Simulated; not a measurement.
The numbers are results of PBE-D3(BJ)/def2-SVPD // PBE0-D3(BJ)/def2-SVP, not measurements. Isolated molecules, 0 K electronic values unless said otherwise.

Reference species: B19- (B6 wheel inside B13) (charge -1, multiplicity 1).

```json
{
 "HOMO": "-2.55 eV"
}
```

Changed species: B9- wheel.

Task: What does the change do to the HOMO?

Result: the HOMO rises by 1.46 eV, to -1.09 eV.
